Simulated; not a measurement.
Species: Cf V. Configuration: [Rn] 5f8.

Calculated with a radial shooting solver on a logarithmic mesh with Libxc functionals: Dirac Kohn-Sham, PBE, spin-unpolarised, spherical densities, finite nucleus; open shells fill j = l - 1/2 first; Fermi nuclear charge, rms radius 5.84 fm (estimated from 0.836 A^(1/3) + 0.57 fm).

Energy parts (eV):
part                       energy
total                  -899951.76
kinetic                1142325.43
electron-nucleus      -2356001.34
Hartree                 328354.54
exchange-correlation    -14630.39

Orbitals (lengths in bohr, moments of r in powers of bohr; r(90%) holds 90 % of the orbital's charge):
[
 {"orbital": "1s1/2", "occ.": "2", "eigenvalue (eV)": "-135153.0", "r(90%)": "0.0231", "<r>": "0.01240"},
 {"orbital": "2s1/2", "occ.": "2", "eigenvalue (eV)": "-25905.11", "r(90%)": "0.0814", "<r>": "0.05117"},
 {"orbital": "2p1/2", "occ.": "2", "eigenvalue (eV)": "-25071.81", "r(90%)": "0.0700", "<r>": "0.04100"},
 {"orbital": "2p3/2", "occ.": "4", "eigenvalue (eV)": "-19806.13", "r(90%)": "0.0848", "<r>": "0.05209"},
 {"orbital": "3s1/2", "occ.": "2", "eigenvalue (eV)": "-6703.774", "r(90%)": "0.198", "<r>": "0.1336"},
 {"orbital": "3p1/2", "occ.": "2", "eigenvalue (eV)": "-6315.130", "r(90%)": "0.190", "<r>": "0.1250"},
 {"orbital": "3p3/2", "occ.": "4", "eigenvalue (eV)": "-5081.882", "r(90%)": "0.217", "<r>": "0.1448"},
 {"orbital": "3d3/2", "occ.": "4", "eigenvalue (eV)": "-4466.644", "r(90%)": "0.193", "<r>": "0.1244"},
 {"orbital": "3d5/2", "occ.": "6", "eigenvalue (eV)": "-4226.041", "r(90%)": "0.201", "<r>": "0.1301"},
 {"orbital": "4s1/2", "occ.": "2", "eigenvalue (eV)": "-1803.127", "r(90%)": "0.414", "<r>": "0.2887"},
 {"orbital": "4p1/2", "occ.": "2", "eigenvalue (eV)": "-1622.873", "r(90%)": "0.414", "<r>": "0.2858"},
 {"orbital": "4p3/2", "occ.": "4", "eigenvalue (eV)": "-1291.178", "r(90%)": "0.467", "<r>": "0.3239"},
 {"orbital": "4d3/2", "occ.": "4", "eigenvalue (eV)": "-1005.145", "r(90%)": "0.471", "<r>": "0.3182"},
 {"orbital": "4d5/2", "occ.": "6", "eigenvalue (eV)": "-945.6033", "r(90%)": "0.486", "<r>": "0.3293"},
 {"orbital": "4f5/2", "occ.": "6", "eigenvalue (eV)": "-568.8395", "r(90%)": "0.482", "<r>": "0.3131"},
 {"orbital": "4f7/2", "occ.": "8", "eigenvalue (eV)": "-552.5197", "r(90%)": "0.489", "<r>": "0.3184"},
 {"orbital": "5s1/2", "occ.": "2", "eigenvalue (eV)": "-446.2476", "r(90%)": "0.832", "<r>": "0.5899"},
 {"orbital": "5p1/2", "occ.": "2", "eigenvalue (eV)": "-372.6091", "r(90%)": "0.865", "<r>": "0.6085"},
 {"orbital": "5p3/2", "occ.": "4", "eigenvalue (eV)": "-288.1787", "r(90%)": "0.978", "<r>": "0.6884"},
 {"orbital": "5d3/2", "occ.": "4", "eigenvalue (eV)": "-179.8730", "r(90%)": "1.10", "<r>": "0.7550"},
 {"orbital": "5d5/2", "occ.": "6", "eigenvalue (eV)": "-167.2426", "r(90%)": "1.14", "<r>": "0.7822"},
 {"orbital": "6s1/2", "occ.": "2", "eigenvalue (eV)": "-99.1978", "r(90%)": "1.80", "<r>": "1.275"},
 {"orbital": "6p1/2", "occ.": "2", "eigenvalue (eV)": "-76.5317", "r(90%)": "2.00", "<r>": "1.399"},
 {"orbital": "6p3/2", "occ.": "4", "eigenvalue (eV)": "-61.7351", "r(90%)": "2.31", "<r>": "1.615"},
 {"orbital": "5f5/2", "occ.": "6", "eigenvalue (eV)": "-49.3212", "r(90%)": "1.68", "<r>": "1.072"},
 {"orbital": "5f7/2", "occ.": "2", "eigenvalue (eV)": "-47.4797", "r(90%)": "1.72", "<r>": "1.098"}
]

The highest occupied level is 5f7/2 at -47.480 eV. The density falls to 0.001 e/bohr^3 at r = 3.23 bohr.

Run time: the calculation behind this took 0.33 s of wall time on one thread (processor not recorded).
